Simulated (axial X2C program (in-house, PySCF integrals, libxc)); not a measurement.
# Excited states of TsCl by EOM-EE-CCSD

Calculated with an axial X2C code built on PySCF integrals: two-component X2C with atomic mean-field Coulomb and Gaunt terms, Gaussian nuclei, basis Ts dyall-acv3z, Cl dyall-av3z with contracted cores.

R = 2.676 Å (near the PBE0 minimum at charge 0 of the determinant lowest at the starting distance; the state shown can have its own minimum elsewhere).

Hartree–Fock spinors of TsCl (one of each Kramers pair; a window near the gap, which can cut inner shells):

```
  ω  occupied  ε (eV)                    character
1/2       yes  -27.24   84% Cl s, 6% Ts p, 5% Ts d
1/2       yes  -18.47            91% Ts p, 5% Cl p
1/2       yes  -11.28  79% Cl p, 16% Ts p, 2% Ts d
3/2       yes  -11.23            89% Cl p, 7% Ts p
1/2       yes  -10.97   91% Cl p, 4% Ts p, 3% Ts d
3/2       yes   -7.82   87% Ts p, 7% Cl p, 3% Cl d
1/2        no   -0.66  63% Ts p, 21% Ts s, 7% Cl p
1/2        no    0.68  52% Ts p, 39% Ts s, 4% Ts d
3/2        no    1.15                     98% Ts p
1/2        no    1.15  58% Ts p, 30% Ts s, 8% Ts d
1/2        no    1.42            90% Ts p, 4% Ts s
1/2        no    2.99  70% Cl p, 22% Ts d, 4% Ts s
```

Vertical excitation energies from the closed-shell determinant state of TsCl:

```csv
Ω,excitation (eV),cm⁻¹,hole of the leading pair,particle of the leading pair,weight of the pair (for Ω = 0 its time-reversed partner can hold as much again),singles weight
2,1.077,8684,"87% Ts pπ, 7% Cl pπ","49% Ts pσ, 21% Ts pπ, 10% Cl pσ",0.97,0.97
1,1.169,9432,"87% Ts pπ, 7% Cl pπ","49% Ts pσ, 22% Ts pπ, 10% Cl pσ",0.96,0.97
0⁻,3.791,30579,"60% Cl pπ, 28% Cl pσ","48% Ts pσ, 23% Ts pπ, 12% Cl pσ",0.46,0.92
1,3.862,31149,"56% Cl pπ, 32% Cl pσ","48% Ts pσ, 23% Ts pπ, 12% Cl pσ",0.89,0.92
0⁺,3.877,31269,"84% Cl pπ, 8% Cl pσ","48% Ts pσ, 23% Ts pπ, 12% Cl pσ",0.45,0.91
2,4.034,32538,"73% Ts pπ, 20% Cl pπ","63% Ts sσ, 8% Ts dσ, 7% Cl sσ",0.59,0.95
1,4.139,33385,91% Cl pπ,"48% Ts pσ, 23% Ts pπ, 12% Cl pσ",0.58,0.93
2,4.176,33678,"71% Cl pπ, 26% Ts pπ","45% Ts pσ, 25% Ts pπ, 12% Cl pσ",0.57,0.93
0⁻,4.201,33885,"49% Cl pσ, 33% Cl pπ, 7% Ts pπ","48% Ts pσ, 23% Ts pπ, 12% Cl pσ",0.47,0.94
1,4.254,34307,"43% Cl pπ, 41% Cl pσ, 6% Ts pπ","48% Ts pσ, 23% Ts pπ, 12% Cl pσ",0.71,0.93
```

This point took 67 s on 1 thread of Intel(R) Xeon(R) Processor @ 2.30GHz, on a shared host.

Reference electrons by ω block (each with its −ω partner): 1/2: 37, 3/2: 20, 5/2: 8, 7/2: 2. 14 electrons of TsCl correlated (inner shells frozen), 88 natural virtual spinors (a truncated set); levels can be off by some tenths of an eV. Roots sought by Ω: (0: 5, 1: 4, 2: 3, 3: 1); rows need 60 % singles weight and stop where some Ω has no more roots. Missing are any skipped roots, higher Ω and states of a further excitation; these come out far too high here and may in truth be low or lowest. T1 of the reference 0.015 (Lee–Taylor). Number of frozen shells: Ts 6 s, 5 p, 4 d, 2 f; Cl 2 s, 1 p.
